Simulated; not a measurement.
All-electron atom: Db XIII in [Hg] 5f7 6p4 6f2 (not the ground configuration). Calculated with a radial shooting solver on a logarithmic mesh with Libxc functionals: Dirac Kohn-Sham, B86b exchange with PBE correlation, spin-unpolarised, spherical densities, point nucleus; open shells fill j = l - 1/2 first.

Spin-orbit splittings of the eigenvalues, e(l+1/2) - e(l-1/2), with zeta = 2 splitting/(2l+1) and mean radii in bohr:

\begin{tabular}{lrrrrr}
shell & occ. & splitting (eV) & zeta (eV) & <r> j=l-1/2 & <r> j=l+1/2 \\ \hline
2p & 6 & 7594 & 5063 & 0.03589 & 0.04810 \\
3p & 6 & 1810 & 1207 & 0.1111 & 0.1328 \\
3d & 10 & 331.7 & 132.7 & 0.1136 & 0.1197 \\
4p & 6 & 502.8 & 335.2 & 0.2529 & 0.2934 \\
4d & 10 & 86.10 & 34.44 & 0.2858 & 0.2970 \\
4f & 14 & 24.64 & 7.040 & 0.2775 & 0.2828 \\
5p & 6 & 139.1 & 92.71 & 0.5240 & 0.6026 \\
5d & 10 & 21.06 & 8.424 & 0.6413 & 0.6646 \\
5f & 7 & 4.443 & 1.269 & 0.7665 & 0.7792 \\
6p & 4 & 36.29 & 24.19 & 1.059 & 1.204 \\
6f & 2 & 1.047 & 0.2990 & 1.737 & 1.755 \\
\end{tabular}

Time and hardware: the calculation behind this needed 0.25 s of wall time on one thread (processor not recorded).
